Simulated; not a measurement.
AlEt2Me (C₅H₁₃Al). The state is a singlet with charge 0. Geometry PBE0-D4/def2-SVP.

```xyz
19

Al   -0.1905    0.0107   -0.3657
C    -0.9504   -1.2145    0.9836
C    -2.0112   -0.5519    1.8734
H    -0.1335   -1.6052    1.6178
H    -1.3904   -2.0958    0.4824
H    -2.4184   -1.2436    2.6308
H    -1.6073    0.3144    2.4250
H    -2.8723   -0.1853    1.2886
C     1.3810    1.1192    0.0831
C     2.7072    0.5290   -0.4159
H     1.4292    1.2596    1.1782
H     1.2496    2.1307   -0.3435
H     3.5738    1.1623   -0.1594
H     2.9076   -0.4658    0.0181
H     2.7196    0.4076   -1.5125
C    -0.9819    0.1065   -2.1607
H    -0.5295   -0.6608   -2.8157
H    -0.8167    1.0780   -2.6546
H    -2.0661   -0.0952   -2.1533
```

LC-ωPBE has ω = 0.4 bohr⁻¹.

Estimate the orbital energies around the gap (eV) with PBE-D4/def2-SVP, r2SCAN-D4/def2-TZVP, PBE0-D4/def2-SVP, PBE0-D4/def2-TZVP, LC-ωPBE/def2-TZVP.


```
orbital  PBE-D4/def2-SVP  r2SCAN-D4/def2-TZVP  PBE0-D4/def2-SVP  PBE0-D4/def2-TZVP  LC-ωPBE/def2-TZVP
 HOMO−9            -9.84               -10.33            -11.46             -11.50             -14.55
 HOMO−8            -9.16                -9.62            -10.69             -10.74             -13.70
 HOMO−7            -9.11                -9.57            -10.63             -10.69             -13.63
 HOMO−6            -8.73                -9.09            -10.20             -10.21             -13.10
 HOMO−5            -8.60                -8.98            -10.08             -10.09             -12.96
 HOMO−4            -8.02                -8.42             -9.50              -9.54             -12.45
 HOMO−3            -7.90                -8.28             -9.36              -9.41             -12.29
 HOMO−2            -7.86                -8.26             -9.32              -9.37             -12.21
 HOMO−1            -5.94                -6.26             -7.24              -7.26             -10.00
   HOMO            -5.59                -5.89             -6.86              -6.89              -9.58
   LUMO            -1.26                -1.03             -0.49              -0.56               1.51
 LUMO+1             0.03                 0.18              0.80               0.40               2.38
 LUMO+2             1.39                 1.50              2.22               1.54               3.50
 LUMO+3             1.58                 1.65              2.42               1.71               3.67
 LUMO+4             1.91                 1.85              2.79               1.99               4.06
 LUMO+5             2.27                 2.36              3.16               2.36               4.43
```

Wall times with 19 atoms in the input: PBE0-D4/def2-SVP single point, 4.1 s; PBE-D4/def2-SVP single point, 5.5 s; LC-wPBE/def2-TZVP single point, 7.5 s; PBE0-D4/def2-TZVP single point, 8.5 s; r2SCAN-D4/def2-TZVP single point, 10 s. They ran on one NVIDIA H100 GPU, with 2 threads of AMD EPYC 7R13. Launch command: `dft run in.yaml --threads 2 --pin off --events-out ev --progress --plain --max-ram 32768MiB --backend cuda --devices 0, --max-vram 18GiB`. The times give a sense of scale, and aren't a controlled comparison. The hosts and some GPUs were shared with other jobs. The program was a development build.
